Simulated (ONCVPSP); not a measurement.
## Building the ONCV potential for thallium (PBEsol, scalar-relativistic).

ONCVPSP 4.0.1 was run on this input:

```
# ATOM AND REFERENCE CONFIGURATION
# atsym  z   nc   nv     iexc    psfile
  Tl 81.00   12    3  -116133      upf
#
#   n    l    f
    1    0    2.00
    2    0    2.00
    2    1    6.00
    3    0    2.00
    3    1    6.00
    3    2   10.00
    4    0    2.00
    4    1    6.00
    4    2   10.00
    4    3   14.00
    5    0    2.00
    5    1    6.00
    5    2   10.00
    6    0    1.50
    6    1    1.50
#
# PSEUDOPOTENTIAL AND OPTIMIZATION
# lmax
    2
#
#   l,   rc,      ep,       ncon, nbas, qcut
    0    1.60    0.00    4    8    3.20
    1    2.80    0.00    3    7    2.40
    2    1.80    0.00    3    8    8.40
#
# LOCAL POTENTIAL
# lloc, lpopt,  rc(5),   dvloc0
    4    5    1.55    1.00
#
# VANDERBILT-KLEINMAN-BYLANDER PROJECTORs
# l, nproj, debl
    0    2    2.70
    1    2    0.50
    2    2    1.60
#
# MODEL CORE CHARGE
# icmod, fcfact, rcfact
    0    0.00    0.00
#
# LOG DERIVATIVE ANALYSIS
# epsh1, epsh2, depsh
   -2.00    5.00    0.02
#
# OUTPUT GRID
# rlmax, drl
    6.00    0.01
#
# TEST CONFIGURATIONS
# ncnf
    4
# nvcnf
#   n    l    f
    3
    5    2   10.00
    6    0    2.00
    6    1    1.00
#
    3
    5    2   10.00
    6    0    2.00
    6    1    0.00
#
    3
    5    2   10.00
    6    0    1.00
    6    1    0.00
#
    3
    5    2   10.00
    6    0    0.00
    6    1    3.00
#
```

Command:

```bash
oncvpsp.x < Tl.dat > Tl.out
```

Resulting log (shortened: citation, most of the input echo, consistency checks and plot data are left out):

```
ONCVPSP  (Optimized Norm-Conservinng Vanderbilt PSeudopotential)
scalar-relativistic version 4.0.1

#   n    l    f        energy (Ha)
    1    0    2.00    -3.1461129E+03
    2    0    2.00    -5.6019646E+02
    2    1    6.00    -4.8179253E+02
    3    0    2.00    -1.3373520E+02
    3    1    6.00    -1.1117616E+02
    3    2   10.00    -8.7819036E+01
    4    0    2.00    -2.9863913E+01
    4    1    6.00    -2.2470395E+01
    4    2   10.00    -1.3812253E+01
    4    3   14.00    -4.2290696E+00
    5    0    2.00    -4.8526514E+00
    5    1    6.00    -2.8331763E+00
    5    2   10.00    -6.0371152E-01
    6    0    1.50    -3.7667711E-01
    6    1    1.50    -1.0277356E-01

Reference configufation results
  iterations    26
  all-electron total energy (Ha)   -2.02403341D+04

Begin loop to  construct optimized pseudo wave functions
and semi-local pseudopoentials for all angular momenta

   Wellstate for l =  0  n =  8
     eigenvalue =   2.3233
     asymptotic potential =   2.8233
     half-point radius =  3.8013

Calculating optimized projector #   1

 for l=   0

    Fraction of norm inside rc  0.135242
    Optimizing pswf for qcut=   3.19 a_B^-1,  ecut=   5.09 Ha

optimize: ERROR ps0norm > uunorm, code will stop
```

The run stopped because the continuity conditions at rc already need more norm inside rc than the all-electron wave has, so norm conservation cannot be met.

The run took about 0.45 s on one core of a shared server CPU.
